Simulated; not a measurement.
Am IV, configuration [Hg] 5f6 6p5.5 7p0.5 (fractional occupations, a model configuration). Calculated with a radial shooting solver on a logarithmic mesh with Libxc functionals: Dirac Kohn-Sham, PBE, spin-unpolarised, spherical densities, point nucleus; open shells are shared between the two j in proportion to 2j + 1.

Normalised radial functions P(r) = r R(r) (large component), r in bohr:

r,7p1/2
0.001898,0.0100
0.003042,0.0157
0.004916,0.0254
0.007945,0.0405
0.01284,0.0607
0.02075,0.0764
0.03353,0.0598
0.05419,-0.0194
0.08688,-0.1038
0.1404,-0.0180
0.2269,0.1470
0.3667,-0.0572
0.5926,-0.1813
0.9577,0.2504
1.548,0.1857
2.481,-0.4685
4.01,-0.5629
6.48,-0.1405
10.47,-0.0046

7p1/2: eigenvalue -19.255 eV, 5 radial nodes at r = 0.0495, 0.147, 0.338, 0.744, 1.79 bohr, <r> = 3.56 bohr, 90 % of the charge inside 5.03 bohr.

The run behind this took 0.22 s of wall time on one thread (processor not recorded).
